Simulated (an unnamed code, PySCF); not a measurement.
Reaction R1 + R2 → P1, each structure at its B3LYP-D3(BJ)/def2-SVP stationary point, reached from a drawn start (curvature not checked).
R1, C2H4 (SMILES C=C) (charge 0, multiplicity 1):
| atom | x (Å) | y (Å) | z (Å) |
|---|---|---|---|
| C | 0.0000 | 0.0000 | 0.6664 |
| C | 0.0000 | 0.0000 | -0.6664 |
| H | 0.0000 | 0.9311 | 1.2420 |
| H | 0.0000 | -0.9311 | 1.2420 |
| H | 0.0000 | 0.9311 | -1.2420 |
| H | 0.0000 | -0.9311 | -1.2420 |
R2: CrH2O4 (SMILES [O]=[Cr](=[O])([OH])[OH]), charge 0, multiplicity 1.
P1: C2H6CrO4 (SMILES CC[O][Cr](=[O])(=[O])[OH]), charge 0, multiplicity 1.

P less R. No zero-point or thermal terms; no spin–orbit coupling. One arrangement of each flexible species, with no search for the lowest.

Frozen-core correlation throughout.

The values were computed with the unnamed code (Gaussian basis) for Hartree–Fock, density functionals and correlated methods; PySCF for the D3/D4 terms. All values are computed, each at the level named.

PBE/def2-TZVPP gives -88.4 kJ/mol for the reaction energy.

**Question.** Where do these levels fall relative to PBE: PBE-D3(BJ)/def2-TZVPP, r2SCAN/def2-TZVPP, B3LYP/def2-TZVPP, wB97M-V/def2-TZVPP, MP2/def2-QZVPP, CCSD(T)/def2-SVP.

**Answer.** PBE-D3(BJ)/def2-TZVPP -9.9; r2SCAN/def2-TZVPP -9.3; B3LYP/def2-TZVPP 16.4; wB97M-V/def2-TZVPP -0.7; MP2/def2-QZVPP -9.2; CCSD(T)/def2-SVP -18.0 kJ/mol. 1 of 6 lie above PBE; the widest gap is to CCSD(T)/def2-SVP.

The unnamed code is a first-principles code.
